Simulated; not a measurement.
Stretching the Se1–H2 bond in FHSe (SMILES F[SeH]) (multiplicity 1 held, fragments rigid). Energies count from the point at 1.478 Å.
Geometry at that point (charge 0, multiplicity 1):
```xyz
3

Se    -0.116    -0.223     0.260
H     -0.900    -0.955    -0.757
F      0.537     0.950    -0.896
```

R- and RO- levels are restricted; in cc, def2 and unpolarised 6-31G sets they are followed outwards from rest. U- levels take the lowest unrestricted solution at each point, which mixes spins at long bonds. Active spaces are followed from a long bond inwards. Curves can end on different states.

Correlated levels freeze the cores. Filled d and f shells under p-block atoms count as core.

Run with an electronic-structure code (Gaussian basis) for Hartree–Fock, density functionals and correlated methods.

```tsv
level	energy at R = 4.729 Å (kcal/mol)
R-HF/cc-pVTZ	173.47
R-PBE/cc-pVTZ	108.22
U-PBE/cc-pVTZ	76.59
R-r2SCAN/cc-pVTZ	117.91
R-B3LYP/cc-pVTZ	120.64
R-wB97X-V/cc-pVTZ	(withheld)
U-CCSD/cc-pVTZ	77.50
R-CCSD(T)/cc-pVTZ	69.31
FIC-MRCISD+Q on CASSCF(4,3)/cc-pVTZ	78.02
```

At this distance R-CCSD(T) (69.31 kcal/mol) has fallen below the multireference value (78.02): this is a failure of coupled cluster on a closed-shell reference for a broken bond, not the bond's true energy.

Question: What belongs in the gaps?

Answer: 
- R-wB97X-V/cc-pVTZ, energy at R = 4.729 Å (kcal/mol): 155.24

Doubts at one or more of the structures used: a restricted determinant that unrestricted orbitals would lower (R-HF/cc-pVTZ, R-PBE/cc-pVTZ, R-r2SCAN/cc-pVTZ, R-B3LYP/cc-pVTZ, R-wB97X-V/cc-pVTZ, R-CCSD(T)/cc-pVTZ); a spin-contaminated determinant (U-PBE/cc-pVTZ, U-CCSD/cc-pVTZ); other coupled-cluster roots lie near (R-CCSD(T)/cc-pVTZ); active orbitals that take no part (FIC-MRCISD+Q on CASSCF(4,3)/cc-pVTZ).

The program is a first-principles code.
